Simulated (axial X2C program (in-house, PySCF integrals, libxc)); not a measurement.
**Worked dissociation energy of AtC⁺: MP2, without spin–orbit coupling**

Calculated with an axial X2C code built on PySCF integrals. Spin-free means the one-electron spin-free X2C Hamiltonian. Basis: At dyall-cv3z [12s14p10d5f1g], C dyall-v3z [7s6p2d1f] (cores contracted in-house); Gaussian nuclei, density fitting, unrestricted open shells. Masses: At 209.987 u, C 12.000 u.

Molecular state: M_S = 0, Λ = 0 (closed shell).

Correlated methods: 10 electrons correlated (number of frozen shells: At 5 s, 4 p, 3 d, 1 f; C 1 s), 210 virtual spin orbitals or spinors in MP2.

```
E(At+) (2M_S = 2, M_L = 0) : -22867.221492 hartree
E(C) (2M_S = 2, M_L = 0)   : -37.777620 hartree
E(AtC⁺) at Re              : -22905.151206 hartree
ωe                         : 874.6 cm⁻¹
```

Question: Work out De and D0.

Answer: De = -22867.221492 + (-37.777620) − (-22905.151206) = 0.15210 hartree = 4.139 eV. The zero-point energy is ωe/2 = 437 cm⁻¹ = 0.054 eV, so D0 = 4.084 eV.

The state is a single determinant with fixed occupations, the lowest that a limited PBE0 search found. The closed shell is kept restricted, so the energy runs too high when the bond is stretched far. Dissociation energies refer to the lowest single-determinant-based atoms at the same level and basis. With the outer-core shells frozen, correlated bond lengths of heavy atoms tend to come out a few hundredths of an ångström too long. Spin-free De lacks the spin–orbit lowering of the heavy p-block atom, a tenth of an eV or more for 4p and 5p, up to an eV for 6p and one to two eV for 7p atoms, less what an open-shell molecule gains itself.

Each atomic determinant is the lowest at this level and need not be a pure term. Totals compare only within one Hamiltonian and basis.

The run behind this (2 atoms in its input) took 3 s on one thread (processor not recorded).
